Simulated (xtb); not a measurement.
C₄H₁₀O, SMILES CCOCC. All values are semi-empirical tight-binding results from xtb (GFN2-xTB unless named), good for trends rather than for accurate numbers. Geometry: GFN2-xTB. Other conformers were not sampled.

Computed properties:
| Property | Result |
|---|---|
| orbital gap | 11.58 eV |
| dipole moment | 1.41 D |
| zero-point energy | 83.9 kcal/mol |
| G − E(el) at 298.15 K (modified RRHO) | 64.8 kcal/mol |
| static polarisability (D4 model) | 56.8 bohr³ |
| solvation energy, GFN2-xTB/ALPB(water) | -1.6 kcal/mol |
| solvation energy, GFN2-xTB/ALPB(ch2cl2) | -5.1 kcal/mol |

Computed IR lines (harmonic; lines under 4 % of the strongest left out, lines within 3 cm⁻¹ merged):
ν (cm⁻¹): 820 (w), 882 (w), 1069 (w), 1083 (w), 1098 (w), 1130 (vs), 1152 (m), 1180 (m), 1276 (w), 1343 (m), 1349 (w), 1398 (m), 1495 (w), 2834 (s), 2848 (s), 2875 (s), 2962 (m), 3039 (m), 3044 (s), 3051 (m), 3055 (m) (against the strongest line: vs over 80 %, s over 45 %, m over 15 %, w over 4 %, vw less)
